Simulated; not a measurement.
Values are calculated unless marked as measured or tabulated.
All-electron atom: Md49+ in [Kr] 4d10 4f6 (the NIST ground configuration). Code: a radial shooting solver on a logarithmic mesh with Libxc functionals. Model: scalar-relativistic Kohn-Sham, LB94 model potential, spin-polarised, spherical densities, finite nucleus; open shells are filled with parallel spins first (spin-orbit coupling, left out, can overturn this in heavy ions); Fermi nuclear charge, rms radius 5.89 fm (estimated from 0.836 A^(1/3) + 0.57 fm).

Unscreened Slater integrals over Kohn-Sham orbitals (hartree). They are taken over the spin-up orbitals.

integral,value
"F0(4f,4f)",3.3815
"F2(4f,4f)",1.8099
"F4(4f,4f)",1.1860
"F6(4f,4f)",0.86934
"F0(4f,4d)",3.2062
"F2(4f,4d)",1.5936
"F4(4f,4d)",1.0334
"G1(4f,4d)",1.6144
"G3(4f,4d)",1.1200
"G5(4f,4d)",0.82471
"F0(4f,4p)",3.2208
"F2(4f,4p)",1.6232
"G2(4f,4p)",1.2800
"G4(4f,4p)",0.94155
"F0(4f,4s)",3.3568
"G3(4f,4s)",1.2058
"F0(4d,4d)",3.1109
"F2(4d,4d)",1.5834
"F4(4d,4d)",1.0769
"F0(4d,4p)",3.1203
"F2(4d,4p)",1.5964
"G1(4d,4p)",1.9942
"G3(4d,4p)",1.2738
"F0(4d,4s)",3.2318
"G2(4d,4s)",1.6033
"F0(4p,4p)",3.1383
"F2(4p,4p)",1.6311
"F0(4p,4s)",3.2489
"G1(4p,4s)",2.1512
"F0(4s,4s)",3.3784

Derived for the open shells (J is the average intra-shell exchange parameter used in DFT+U). 4f: F4/F2 = 0.655, F6/F2 = 0.480, J = (286 F2 + 195 F4 + 250 F6)/6435 = 0.1502 hartree.

Cost: the run behind this needed 0.21 s of wall time on one thread (processor not recorded).
